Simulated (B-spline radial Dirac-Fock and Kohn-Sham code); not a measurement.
## Scattering functions of Am⁸⁷⁺

System: americium as Am⁸⁷⁺ in the configuration [He] 2s2 2p4.

Level of theory: relativistic Hartree-Fock (Dirac-Fock) wave functions, averaged over the configuration; a B-spline atomic structure program. f₀ is the Fourier transform of the spherical electron density, S the Waller-Hartree incoherent function, and s = sin θ/λ.

| s (Å⁻¹) | f₀ | S |
| --- | --- | --- |
| 0 | 8.000 | 0.000 |
| 0.04 | 8.000 | 0.000 |
| 0.05 | 8.000 | 0.000 |
| 0.06 | 7.999 | 0.001 |
| 0.07 | 7.999 | 0.001 |
| 0.09 | 7.999 | 0.001 |
| 0.11 | 7.998 | 0.002 |
| 0.14 | 7.997 | 0.004 |
| 0.17 | 7.996 | 0.005 |
| 0.21 | 7.994 | 0.008 |
| 0.26 | 7.991 | 0.012 |
| 0.31 | 7.987 | 0.017 |
| 0.39 | 7.979 | 0.028 |
| 0.47 | 7.969 | 0.040 |
| 0.58 | 7.953 | 0.061 |
| 0.72 | 7.928 | 0.093 |
| 0.88 | 7.892 | 0.139 |
| 1.08 | 7.839 | 0.208 |
| 1.33 | 7.757 | 0.311 |
| 1.63 | 7.639 | 0.461 |
| 2 | 7.466 | 0.677 |
| 2.46 | 7.212 | 0.990 |
| 3.02 | 6.857 | 1.418 |

f₀ starts at the number of electrons, 8. The sum of ⟨r²⟩ over the electrons is 0.01906 bohr².

Values without a named source are computed, but for edge energies of neutral atoms, which are taken from tables.
